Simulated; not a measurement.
Values are calculated unless marked as measured or tabulated.
Os2+, configuration [Kr] 4d10 4f14 5p6 5d6 6s2 (not the ground configuration). Level of theory: Dirac Kohn-Sham, PW91, spin-unpolarised, spherical densities, finite nucleus; open shells fill j = l - 1/2 first; Fermi nuclear charge, rms radius 5.4126 fm (a radial shooting solver on a logarithmic mesh with Libxc functionals).

Normalised radial functions P(r) = r R(r) (large component), r in bohr:

```
   r/bohr * 4f5/2 (the largest magnitude, 1.36, reaches the edge; | marks zero)
 0.001915 *
 0.002595 *
 0.003489 *
 0.004729 *
 0.006409 *
 0.008686 *
  0.01177 *
  0.01595 *
  0.02162 *
   0.0293 *
  0.03971 |*
  0.05382 |*
  0.07294 |   *
  0.09807 |       *
   0.1329 |               *
   0.1801 |                           *
   0.2441 |                                         *
   0.3309 |                                                    *
   0.4484 |                                                      *
   0.6077 |                                             *
   0.8236 |                              *
    1.116 |               *
    1.513 |     *
    2.034 | *
    2.756 *
    3.736 *
    5.063 *
    6.861 *
    9.299 *
```

4f5/2: eigenvalue -85.706 eV, 0 radial nodes, <r> = 0.547 bohr, 90 % of the charge inside 0.888 bohr.

Cost: the calculation behind this took 0.24 s on one thread (processor not recorded).
